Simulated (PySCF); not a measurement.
## Core levels of `C#[C][W-](<-[C-]#[O+])(<-[C-]#[O+])(<-[C-]#[O+])(<-[C-]#[O+])<-[C-]#[O+]`, [C₇HO₅W]-

Geometry (Å), atoms numbered from 1 in this order:
```xyz
14

W    -0.0001   -0.0018   -0.4007
C    -0.0081   -0.0067    1.8075
C    -0.0109   -0.0096    3.0370
H    -0.0148   -0.0128    4.1113
C     0.0049    0.0008   -2.4193
O     0.0068    0.0009   -3.5818
C     2.0546   -0.0178   -0.3301
O     3.2053   -0.0260   -0.2879
C    -2.0554    0.0144   -0.3411
O    -3.2062    0.0232   -0.3053
C     0.0170    2.0528   -0.3292
O     0.0269    3.2034   -0.2854
C    -0.0157   -2.0570   -0.3364
O    -0.0238   -3.2076   -0.2956
```

Total charge -1.

Method: core levels at PBE0/pcSseg-1 (x2c-TZVPall-2c with s functions decontracted on W), no solvent, Gaussian nuclear model, PBE0-D3(BJ)/def2-SVP geometry; PySCF integrals, density fitting.

Spinor energies are not binding energies: they lack relaxation and carry the functional's self-interaction error, while the splittings of deep shells compare well with spectra.

Question: List the spinor energies −ε of W1 between 25 eV and 9 keV with their spin–orbit splittings (2c X2C, spin–orbit coupling included (SNSO)).

Answer: 
```
shell  −ε (eV)  splitting (eV)
   3s   2776.8                
3p1/2   2540.7          293.44
3p3/2   2247.2                
3d3/2   1851.3           63.49
3d5/2   1787.8                
   4s    576.3                
4p1/2    478.0           68.23
4p3/2    409.8                
4d3/2   248.41           12.72
4d5/2   235.69                
4f5/2    32.35            2.20
4f7/2    30.15                
   5s    77.42                
5p1/2    47.74            9.74
5p3/2    38.00
```

The PySCF run behind this (14 atoms in its input) took 25 min (wall time) on one thread of Arm Neoverse V1, with a peak memory of 2.6 GiB. The host was shared with other jobs.
